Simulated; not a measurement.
Ionisation ladder of mendelevium, from Md22+ to Md43+. Each ion is in the ground configuration listed by NIST, and IE = E(next ion) - E(this ion). Method: scalar-relativistic Kohn-Sham, PBEsol, spin-polarised, spherical densities, finite nucleus; open shells are filled with parallel spins first (spin-orbit coupling, left out, can overturn this in heavy ions); Fermi nuclear charge, rms radius 5.89 fm (estimated from 0.836 A^(1/3) + 0.57 fm); computed with a radial shooting solver on a logarithmic mesh with Libxc functionals.

species           configuration  E (hartree)  IE, Delta-SCF (eV)  -e(HOMO) (eV)     HOMO  <r> HOMO (bohr)  IE, NIST (eV)    kind  error (eV)
Md22+        [Xe] 4f14 5d10 6s1  -35437.3846              492.53         481.92    6s up            0.983            486  theory        +6.5
Md23+            [Xe] 4f14 5d10  -35419.2845              666.78         650.89       5d            0.668            659  theory        +7.8
Md24+             [Xe] 4f14 5d9  -35394.7808              699.78         683.77  5d down            0.662            690  theory        +9.8
Md25+             [Xe] 4f14 5d8  -35369.0643              733.05         716.93  5d down            0.657            723  theory       +10.0
Md26+             [Xe] 4f14 5d7  -35342.1253              766.53         750.33  5d down            0.652            760  theory        +6.5
Md27+             [Xe] 4f14 5d6  -35313.9556              800.18         783.93  5d down            0.646            794  theory        +6.2
Md28+             [Xe] 4f14 5d5  -35284.5496              843.33         826.51    5d up            0.641            828  theory       +15.3
Md29+             [Xe] 4f14 5d4  -35253.5578              878.40         861.47    5d up            0.636            885  theory        -6.6
Md30+             [Xe] 4f14 5d3  -35221.2772              913.71         896.68    5d up            0.632            920  theory        -6.3
Md31+             [Xe] 4f14 5d2  -35187.6990              949.21         932.12    5d up            0.627            958  theory        -8.8
Md32+             [Xe] 4f14 5d1  -35152.8160              984.85         967.72    5d up            0.622            994  theory        -9.2
Md33+                 [Xe] 4f14  -35116.6235              1196.6         1178.5       5p            0.575           1160  theory       +36.6
Md34+    [Kr] 4d10 4f14 5s2 5p5  -35072.6476              1234.9         1216.9  5p down            0.572           1210  theory       +24.9
Md35+    [Kr] 4d10 4f14 5s2 5p4  -35027.2644              1273.0         1255.1  5p down            0.569           1250  theory       +23.0
Md36+    [Kr] 4d10 4f14 5s2 5p3  -34980.4834              1320.9         1302.4    5p up            0.565           1290  theory       +30.9
Md37+    [Kr] 4d10 4f14 5s2 5p2  -34931.9416              1360.1         1341.7    5p up            0.562           1430  theory       -69.9
Md38+    [Kr] 4d10 4f14 5s2 5p1  -34881.9577              1399.1         1380.8    5p up            0.559           1480  theory       -80.9
Md39+        [Kr] 4d10 4f14 5s2  -34830.5427              1634.4         1614.3       5s            0.511           1620  theory       +14.4
Md40+        [Kr] 4d10 4f14 5s1  -34770.4807              1681.0         1660.8    5s up            0.508           1660  theory       +21.0
Md41+            [Kr] 4d10 4f14  -34708.7057              2003.0         1966.3       4f            0.286           1840  theory      +163.0
Md42+            [Kr] 4d10 4f13  -34635.0972              2078.7         2041.6  4f down            0.283           1930  theory      +148.7
Md43+            [Kr] 4d10 4f12  -34558.7061              2155.4         2117.8  4f down            0.281           2020  theory      +135.4

Reference values: NIST Atomic Spectra Database (exp. = measured, semi-emp. = semi-empirical, theory = theoretical value adopted there). The ionisation energy per charge of the ion left behind rises most, in proportion, at Md23+ ([Xe] 4f14 5d10), from 21.414 to 27.783 eV. Open shells are spherical and high-spin; term and fine-structure splittings are not resolved. Spin-orbit splitting is averaged out at the scalar-relativistic level.

Run times: 23 timed runs behind this needed 0.2 to 0.29 s of wall time each (median 0.25 s), on one thread (processor not recorded).
